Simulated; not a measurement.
The numbers below are computed, except where a source is named.
All-electron atom: Db II in [Rn] 5f14 6d2 7d2 (not the ground configuration). Code: a radial shooting solver on a logarithmic mesh with Libxc functionals. Model: scalar-relativistic Kohn-Sham, Wu-Cohen GGA, spin-polarised, spherical densities, point nucleus; open shells are filled with parallel spins first (spin-orbit coupling, left out, can overturn this in heavy ions).

X-ray form factor f0, the Fourier transform of the density (f0(0) = 104):

sin(theta)/lambda (1/angstrom)  f0 (electrons)
0.05                                   102.034
0.1                                     98.452
0.15                                    94.660
0.2                                     90.243
0.25                                    85.406
0.3                                     80.557
0.4                                     71.613
0.5                                     64.049
0.6                                     57.791
0.8                                     48.228
1                                       41.333
1.25                                    34.979
1.5                                     29.996
2                                       22.155

Run time: the run behind this took 0.57 s of wall time on one thread (processor not recorded).
